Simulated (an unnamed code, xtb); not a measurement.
One start relaxed at several levels (xtb for GFN2-xTB, else the unnamed code in def2-TZVP; the unnamed code runs restricted): C2H8Si3, drawn as C=[SiH]/C=[SiH]\[SiH3].

```xyz
13

Si    -0.5755    -0.6142     1.1578
C      1.1229    -0.2223     0.5632
Si     1.3765     0.5319    -0.9075
Si    -0.3216     1.1122    -2.2440
C     -0.7869    -1.3675     2.6311
H     -1.7475    -0.2668     0.3408
H      1.9724    -0.4855     1.1781
H      2.7517     0.8235    -1.3378
H      0.2051     1.7522    -3.4584
H     -1.2014     2.0502    -1.5313
H     -1.0846    -0.0906    -2.6089
H     -1.7834    -1.5983     2.9817
H      0.0722    -1.6248     3.2353
```
Charge 0, spin multiplicity 1.

Bonds are judged by distance (1.2 times the sum of covalent radii, 1.32 for bridging hydrogen, 1.5 where pieces are held stiffly; atoms across a flat four-ring of two O, N, S or halogen bridges, and doubly bridged s-block atoms, are not joined).

```
level     first stationary point  lowering from it (kcal/mol)  final structure  point group  C–Si bonds (Å)  Si–Si bonds (Å)   C–H bonds (Å)  lowest mode (cm⁻¹)  rough cost (core-s, shared machine)
--------  ----------------------  ---------------------------  ---------------  -----------  --------------  ---------------  --------------  ------------------  -----------------------------------
GFN2-xTB                 minimum                          0.0       same bonds           Cs  1.756 to 1.853            2.295  1.077 to 1.084                  55                                    -
PBE                      minimum                          0.0       same bonds           Cs  1.721 to 1.810            2.339  1.091 to 1.096                  35                                  400
PBE0                     minimum                          0.0       same bonds           Cs  1.705 to 1.805            2.336  1.084 to 1.088                  44                                  800
```

GFN2-xTB: Another start of this set ends 32.4 kcal/mol lower at this level (C1[Si][SiH2]C[SiH2]1; C1).
PBE: Another start of this set ends 37.7 kcal/mol lower at this level (C[Si]1=[SiH][SiH2]C1; C1).
PBE0: Another start of this set ends 41.2 kcal/mol lower at this level (C[Si]1=[SiH][SiH2]C1; Cs).
